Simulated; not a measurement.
Born–Oppenheimer molecular dynamics of Cl2H2OSn (6 atoms, charge 0, multiplicity 1). It starts from a relaxed structure.

Level of theory: RKS B3LYP/def2-SVP.

| Item | Value |
| --- | --- |
| ensemble | NVT, Langevin thermostat |
| time step | 0.5 fs |
| steps asked | 250 |
| set temperature | 500 K |
| friction | 0.02 /fs |
| seed | 360102 |

First frame:

```xyz
6
Properties=species:S:1:pos:R:3
Sn 0.005 0.005 0.244
H 0.305 0.232 1.905
Cl 1.996 -0.123 -1.012
Cl -1.264 1.763 -0.681
O -0.995 -1.686 0.035
H -1.209 -1.888 -0.889
```

(1) What does the run give?

(2) What happens to the structure?

(3) How do temperature and energy run in time?

Answers

(1) The run went to its last step.

```json
{"steps done": "250", "time covered": "125 fs", "mean temperature over the second half": "477 K", "spread of the potential energy over the second half": "12.2 meV per atom", "mean potential energy of the second half above the start": "64.0 meV per atom"}
```

A run of 0.12 ps of so small a system gives no equilibrium averages.

(2) The same pairs are bonded in the first frame and the last. Pairs count as bonded within 1.25 times the sum of covalent radii (0.12 Å more for H–H). Another seed would give other details.

(3) 
| time (fs) | T (K) | potential energy less start (eV) |
| --- | --- | --- |
| 0.0 | 417 | 0.000 |
| 6.0 | 346 | 0.063 |
| 12.0 | 373 | 0.184 |
| 18.0 | 217 | 0.277 |
| 24.0 | 436 | 0.200 |
| 30.0 | 478 | 0.125 |
| 36.0 | 400 | 0.222 |
| 42.0 | 432 | 0.227 |
| 48.0 | 270 | 0.314 |
| 54.0 | 344 | 0.316 |
| 60.0 | 516 | 0.246 |
| 66.0 | 491 | 0.315 |
| 72.0 | 450 | 0.368 |
| 78.0 | 534 | 0.431 |
| 84.0 | 294 | 0.579 |
| 90.0 | 520 | 0.345 |
| 96.0 | 495 | 0.303 |
| 102.0 | 475 | 0.384 |
| 108.0 | 612 | 0.290 |
| 114.0 | 415 | 0.438 |
| 120.0 | 560 | 0.352 |

Time of the run: 9.2 min on 2 threads of Arm Neoverse V1, with other jobs on the host, peak memory 0.19 GiB.
